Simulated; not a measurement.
Reactions of `C=C(S)[SiH2][SiH3]`.

Isolated molecules relaxed with PBE0-D4/def2-TZVP; ΔE leaves out vibrations. CCSD(T)/CBS is the MP2 limit (def2-TZVPP, def2-QZVPP) plus CCSD(T) − MP2 in def2-TZVPP, frozen cores. This one scheme is used for every species, atoms too. Functionals use def2-TZVPP. B3LYP here is the variant with VWN-RPA as its local correlation; programs differ in this. No spin–orbit coupling; open shells (•) take unrestricted orbitals. Spin–orbit coupling would lower the free atoms: a little for C, S, Si. For Ge outer-core shells are correlated without core-valence functions, so the limit isn't a true one: a few kJ/mol of doubt a bond, and 10 to 20 or more in all where bonds break to atoms. Scalar relativity is left out up to krypton. Each species was taken in one conformer, which may not be the lowest.

| reaction | B3LYP-D4 (kJ/mol) | CCSD(T)/CBS(def2) (kJ/mol) |
| --- | --- | --- |
| `C=C(S)[SiH2][SiH3]` + `F[SiH2][GeH3]` → `[SiH3][SiH2][SiH2][GeH3]` + `C=C(F)S` | 178 | 189 |
| `C=C(S)[SiH2][SiH3]` → `C=C([SiH3])S` + `[SiH2]` | 237 | 239 |
| `C=C(S)[SiH2][SiH3]` + `[F][GeH3]` → `F[SiH2][SiH3]` + `C=[C](S)[GeH3]` | -49 | -59 |
| `C=C(S)[SiH2][SiH3]` → `[SiH3][SiH]1CCS1` | -97 | -111 |
| `C=C(S)[SiH2][SiH3]` → `[SiH3][SiH2]CC=S` | -10 | -11 |
| `C=C(S)[SiH2][SiH3]` + HCl → `C=C(Cl)[SiH2][SiH3]` + H₂S | 14 | 15 |
| `C=C(S)[SiH2][SiH3]` + HCl → `C=C(S)Cl` + disilane | 61 | 65 |
| `C=C(S)[SiH2][SiH3]` → 2 C• + 8 H• + S• + 2 Si• | 4375 | 4375 |
| `C=C(S)[SiH2][SiH3]` + `[CH2]1[NH][AlH]1` → `[SiH3][SiH2][N]1[CH2][AlH]1` + `C=CS` | -66 | -64 |

Largest T1 diagnostic: 0.016, for `[SiH3][SiH2]CC=S`.

Wall-clock times of runs on species here (2 to 14 atoms): PBE0-D4/def2-TZVPP single point (19 runs), 0.2 to 6.5 s each on 2 to 8 threads; CCSD(T)/def2-QZVPP single point (4 runs), 0.95 s to 5.6 min each on 2 to 4 threads; PBE0-D4/def2-TZVP relaxation (19 runs), 0.6 to 70 s each on 2 to 8 threads; CCSD(T)/def2-TZVPP single point (19 runs), 0.25 s to 6 min each on 2 to 8 threads. They ran on various AMD EPYC, Arm Neoverse and Intel Xeon processors (where recorded). Some hosts were shared, and the program was a development build.
